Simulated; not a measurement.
Reactions of C3H8F2OSi (`CCO[Si](C)(F)F`).

Calculated with an electronic-structure code (gas phase, PBE0-D4/def2-TZVP geometries, no zero-point term in ΔE). CBS: MP2 limit from def2 TZ/QZ plus the TZ coupled-cluster correction, frozen cores. This one scheme is used for every species. Elements past krypton have def2 core potentials. For Br, I outer-core shells are correlated without core-valence functions, which leaves a few kJ/mol of doubt a bond. Scalar relativity is left out up to krypton. One conformer a species, not always the lowest.

Task: Order these by ΔE at CCSD(T)/CBS, lowest first. (Best estimate.)
A. `CCO[Si](C)(F)F` + H₂O → `C[Si](O)(F)F` + `CCO`
B. `CCO[Si](C)(F)F` → `F[Si]F` + `CCOC`
C. `CCO[Si](C)(F)F` + HI → `C[Si](F)(F)I` + `CCO`
D. `CCO[Si](C)(F)F` + HBr → `CCBr` + `C[Si](O)(F)F`
E. `CCO[Si](C)(F)F` + `OC(F)(F)F` → `CCOC(F)(F)F` + `C[Si](O)(F)F`
F. `CCO[Si](C)(F)F` → `C[Si](O)(F)F` + `C=C`
G. `CCO[Si](C)(F)F` + `N=C=O` → `C[Si](F)(F)N=C=O` + `CCO`
H. `CCO[Si](C)(F)F` + `CC(C)(C)C` → `CC(C)(C)C[Si](C)(F)F` + `CCO`

Result: D (-36.0 kJ/mol), E (-14.5 kJ/mol), A (+5.2 kJ/mol), G (+16.8 kJ/mol), C (+39.5 kJ/mol), F (+63.1 kJ/mol), H (+127.6 kJ/mol), B (+365.2 kJ/mol).

Largest T1 diagnostic: 0.018, for `N=C=O`.

Wall times of runs on species here: PBE0-D4/def2-TZVP vibrational analysis (14 runs), 0.8 s to 5.2 min each. They ran on 2 to 4 threads of various AMD EPYC processors (where recorded), plus one NVIDIA H100 GPU for one of the runs. Some shared hosts and GPUs; development build.
